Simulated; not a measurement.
Reactions of AlBH₄O (`[BH2][AlH][OH]`).

Isolated molecules relaxed with PBE0-D4/def2-TZVP; ΔE leaves out vibrations. CBS: MP2 limit from def2 TZ/QZ plus the TZ coupled-cluster correction, frozen cores. This one scheme is used for every species. DFT in def2-TZVPP. For Se outer-core shells are correlated without core-valence functions, which leaves a few kJ/mol of doubt a bond. Scalar relativity is left out up to krypton. Each species was taken in one conformer, which may not be the lowest. Close contacts that the SMILES don't draw, and that count in the energies: F···Al 2.04 Å in `[OH][AlH][S]BF`.

```json
{"reaction": "`[BH2][AlH][OH]` + `CC(O)F` → `BOC(C)F` + `[OH][AlH2]`", "CCSD(T)/CBS(def2) (kJ/mol)": "?"}
{"reaction": "`[BH2][AlH][OH]` + `FBS` → `[OH][AlH][S]BF` + BH₃", "CCSD(T)/CBS(def2) (kJ/mol)": "-157"}
{"reaction": "`[BH2][AlH][OH]` + `BO` → `B[O][AlH][BH2]` + H₂O", "CCSD(T)/CBS(def2) (kJ/mol)": "-1"}
{"reaction": "`[BH2][AlH][OH]` + NH₃ → `BN` + `[OH][AlH2]`", "CCSD(T)/CBS(def2) (kJ/mol)": "-175"}
{"reaction": "`[BH2][AlH][OH]` + `[CH3][AlH][O][SiH2]C` → `[BH2][AlH][O][SiH2]C` + `[CH3][AlH][OH]`", "CCSD(T)/CBS(def2) (kJ/mol)": "?"}
{"reaction": "`[BH2][AlH][OH]` + `CC[SeH]` → `B[Se]CC` + `[OH][AlH2]`", "CCSD(T)/CBS(def2) (kJ/mol)": "-134"}
{"reaction": "`[BH2][AlH][OH]` + `NCF` → `N[CH](F)[AlH][OH]` + BH₃", "CCSD(T)/CBS(def2) (kJ/mol)": "4"}
{"reaction": "`[BH2][AlH][OH]` + `O=COCO` → `O=[CH][AlH][OH]` + `BOCO`", "CCSD(T)/CBS(def2) (kJ/mol)": "-111"}
{"reaction": "`[BH2][AlH][OH]` + `C=C[SiH3]` → `B/C=C/[SiH3]` + `[OH][AlH2]`", "CCSD(T)/CBS(def2) (kJ/mol)": "?"}
{"reaction": "`[BH2][AlH][OH]` + H₂O → `[OH][AlH][OH]` + BH₃", "CCSD(T)/CBS(def2) (kJ/mol)": "-165"}
```

Problem. Fill in the missing values. (Estimate.)

Solution. Computed: `[BH2][AlH][OH]` + `CC(O)F` → `BOC(C)F` + `[OH][AlH2]`: -167.4 kJ/mol; `[BH2][AlH][OH]` + `[CH3][AlH][O][SiH2]C` → `[BH2][AlH][O][SiH2]C` + `[CH3][AlH][OH]`: +0.1 kJ/mol; `[BH2][AlH][OH]` + `C=C[SiH3]` → `B/C=C/[SiH3]` + `[OH][AlH2]`: -52.0 kJ/mol.

Largest T1 diagnostic: 0.015, for `O=[CH][AlH][OH]`.

Wall times of runs on species here (3 to 14 atoms): PBE0-D4/def2-TZVPP single point (25 runs), 0.2 to 10 s each; PBE0-D4/def2-TZVP relaxation (25 runs), 0.8 s to 1.9 min each; CCSD(T)/def2-TZVPP single point (25 runs), 0.3 s to 7.1 min each; PBE0-D4/def2-TZVP vibrational analysis (20 runs), 0.8 s to 4.2 min each. They ran on 2 to 4 threads of various AMD EPYC, Arm Neoverse and Intel Xeon processors (where recorded). Some hosts were shared with other jobs. The program was a development build.
